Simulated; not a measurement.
Consider the redistribution: `[OH][AlH][SbH][Cl]` + `CN[SiH3]` → `C[NH][AlH][OH]` + `[SiH3][SbH][Cl]`.

Program: an electronic-structure code. Geometries: PBE0-D4/def2-TZVP. ΔE: electronic, gas phase. CCSD(T)/CBS is the MP2 limit (def2-TZVPP, def2-QZVPP) plus CCSD(T) − MP2 in def2-TZVPP, frozen cores. DFT in def2-TZVPP. def2 core potentials past Kr. For Sb outer-core shells are correlated without core-valence functions, which leaves a few kJ/mol of doubt a bond. One conformer a species, not always the lowest.

Q: Is it downhill or uphill in electronic energy at CCSD(T)/CBS, and by how much? (Estimate.)

A: the program gave: Downhill: ΔE = -4.6 kcal/mol.

Q: What do these levels give: PBE-D4, revPBE-D4, r2SCAN-D4, r2SCAN0-D4, BHLYP-D4, B2PLYP, PBE-QIDH, BLYP, PBE0, RPA@PBE/def2-TZVPP, HF/CBS(def2), MP2/CBS(def2)? (Estimate.)

A: The calculation gave: PBE-D4 -4.8, revPBE-D4 -4.5, r2SCAN-D4 -5.1, r2SCAN0-D4 -4.6, BHLYP-D4 -4.1, B2PLYP -4.7, PBE-QIDH -3.9, BLYP -5.6, PBE0 -4.4, RPA@PBE/def2-TZVPP -4.4, HF/CBS(def2) -3.6, MP2/CBS(def2) -4.2 kcal/mol.

Largest T1 diagnostic among the species: 0.014.

In def2-TZVPP, CCSD(T) changes the Hartree–Fock value by −1.2 kcal/mol (the triples alone add −0.0 kcal/mol) and MP2 changes it by −0.9 kcal/mol. From BLYP to BHLYP (50 % exact exchange), in def2-TZVPP and without D4, ΔE moves by +1.3 kcal/mol.

Wall-clock times of runs on species here (7 to 10 atoms): revPBE-D4/def2-TZVPP single point (4 runs), 0.7 to 3.7 s each; PBE0-D4/def2-TZVP vibrational analysis (4 runs), 32 s to 2.8 min each. They ran on 2 to 4 threads of various AMD EPYC and Arm Neoverse processors (where recorded). Some hosts were shared, and the program was a development build.
